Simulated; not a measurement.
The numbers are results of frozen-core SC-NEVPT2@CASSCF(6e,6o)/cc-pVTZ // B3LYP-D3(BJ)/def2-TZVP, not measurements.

Input:
```yaml
crystal:
  periodic: [false, false, false]
  atoms:
    - { symbol: B, position_ang: [1.567188, 0.097244, -0.222181] }
    - { symbol: C, position_ang: [0.103479, 0.367875, -0.317141] }
    - { symbol: C, position_ang: [-1.218152, -0.02771, 0.134119] }
    - { symbol: H, position_ang: [2.364206, 0.740176, -0.833763] }
    - { symbol: H, position_ang: [1.953253, -0.790924, 0.488493] }
    - { symbol: H, position_ang: [-1.183396, -0.847869, 0.865207] }
    - { symbol: H, position_ang: [-1.747603, 0.815292, 0.59492] }
    - { symbol: H, position_ang: [-1.838978, -0.354083, -0.709655] }
basis:
  gaussian: { orbitals: cc-pVTZ }
correlation:
  method: sc_nevpt2
  active_space: { window: { electrons: 6, orbitals: 6 } }
magnetization:
  spin_polarized: false
  initial_magnetization: 2
```

Output:

```
Functional definition: HF
899 factors; integrals over basis functions are off by at most 9.4e-4 eV
mean field evaluation 1: about -2807.4845 eV, gradient 2.2e1 eV
mean field evaluation 2: about -2807.4857 eV, gradient 2.2e1 eV
mean field evaluation 4: about -2809.8943 eV, gradient 3.6e0 eV
mean field evaluation 8: about -2809.9670 eV, gradient 1.5e-1 eV
mean field -2809.96731757 eV, -103.2643942563 hartree, gradient 3.6e-6 eV, S^2 2.000000; 0 other end points of the search recorded, 0 dependent functions left out
reference -2809.96731757 eV, -103.2643942563 hartree; 12, 10 occupied and 148, 150 virtual orbitals, 899 factors
state -2810.92394650 eV, -103.2995497213 hartree
state -2810.92394650 eV, -103.2995497213 hartree; corrected -2820.39217533 eV, -103.6475007129 hartree
Total energy: -2820.39217533 eV, -103.6475007129 hartree
```
